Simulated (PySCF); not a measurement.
Someone meant to run CASSCF(2,4)/def2-SVP (PySCF) on FK (SMILES [F][K]), singlet, at a GFN2-xTB geometry (such geometries of metal compounds can be far from the true shape).

Input for PySCF:
```python
from pyscf import gto, scf, mcscf
import numpy

mol = gto.Mole()
mol.atom = '''
    K    -0.000000   -0.000000   -0.649927
    F     0.000000    0.000000    1.372068
'''
mol.basis = 'def2-svp'
mol.charge = 0
mol.spin = 0
mol.verbose = 4
mol.build()

mf = scf.RHF(mol)
mf.kernel()
mc = mcscf.CASSCF(mf, 4, 3)
mc.fix_spin_(ss=0.0)
mc.kernel()
occ = numpy.linalg.eigvalsh(mc.fcisolver.make_rdm1(mc.ci, mc.ncas, mc.nelecas))[::-1]
ss = mc.fcisolver.spin_square(mc.ci, mc.ncas, mc.nelecas)[0]
print('natural occupations', occ.round(4), ' <S^2>', round(ss, 4))
```

What the program printed (banner, timings and long lists left out):

```
ecp = {}

******** <class 'pyscf.scf.hf.RHF'> ********
method = RHF
initial guess = minao
damping factor = 0
level_shift factor = 0
DIIS = <class 'pyscf.scf.diis.CDIIS'>
diis_start_cycle = 1
diis_space = 8
diis_damp = 0
SCF conv_tol = 1e-09
SCF conv_tol_grad = None
SCF max_cycles = 50
direct_scf = True
direct_scf_tol = 1e-13
Set gradient conv threshold to 3.16228e-05
Initial guess from minao.
init E= -698.073808207734
  HOMO = -0.624539281520008  LUMO = -0.0527435290539784  gap/eV = 15.55935
cycle= 1 E= -698.365973252483  delta_E= -0.292  |g|= 0.71  |ddm|=  1.3
  HOMO = -0.21491797011112  LUMO = -0.000494564603789716  gap/eV = 5.83476
cycle= 2 E= -698.417391050039  delta_E= -0.0514  |g|= 0.503  |ddm|= 0.755
  HOMO = -0.398580503078458  LUMO = 0.00283103457092171  gap/eV = 10.92296
cycle= 3 E= -698.45708857117  delta_E= -0.0397  |g|= 0.0136  |ddm|= 0.306
  HOMO = -0.405571386213696  LUMO = 0.00388924888802622  gap/eV = 11.14199
cycle= 4 E= -698.457164044361  delta_E= -7.55e-05  |g|= 0.00304  |ddm|= 0.0216
  HOMO = -0.406612573669504  LUMO = 0.00393841687322993  gap/eV = 11.17166
cycle= 5 E= -698.45716918055  delta_E= -5.14e-06  |g|= 0.000672  |ddm|= 0.00675
  HOMO = -0.406850298627884  LUMO = 0.00394595194640912  gap/eV = 11.17834
cycle= 6 E= -698.457169455023  delta_E= -2.74e-07  |g|= 0.000134  |ddm|= 0.00163
  HOMO = -0.406845175717115  LUMO = 0.00394470409735392  gap/eV = 11.17816
cycle= 7 E= -698.457169465226  delta_E= -1.02e-08  |g|= 2.2e-05  |ddm|= 0.000307
  HOMO = -0.406847254086541  LUMO = 0.00394442145033214  gap/eV = 11.17821
cycle= 8 E= -698.457169465448  delta_E= -2.22e-10  |g|= 3.09e-06  |ddm|= 3.51e-05
  HOMO = -0.406848489706918  LUMO = 0.00394444939352523  gap/eV = 11.17825
Extra cycle  E= -698.457169465455  delta_E= -6.14e-12  |g|= 1.05e-06  |ddm|= 4.79e-06
converged SCF energy = -698.457169465455
Traceback (most recent call last):
  File "input.py", line 19, in <module>
    mc.kernel()
  File "site-packages/pyscf/mcscf/mc1step.py", line 870, in kernel
  File "site-packages/pyscf/mcscf/casci.py", line 875, in check_sanity
  File "site-packages/pyscf/mcscf/casci.py", line 825, in ncore
AssertionError
```

Task: What went wrong, and how is it mended?

Result: The active electrons leave an odd number for the core. The run stops with an error: `AssertionError`. Mend: 2 active electrons.
```diff
 mf.kernel()
-mc = mcscf.CASSCF(mf, 4, 3)
+mc = mcscf.CASSCF(mf, 4, 2)
 mc.fix_spin_(ss=0.0)
```
The mended run finishes and reports convergence at -698.45717 Eh, but that is just the RHF energy: it stops after one macro iteration with natural occupations 2, 0, 0, 0. The default active orbitals recover practically no correlation here, so a useful CASSCF needs better starting orbitals.
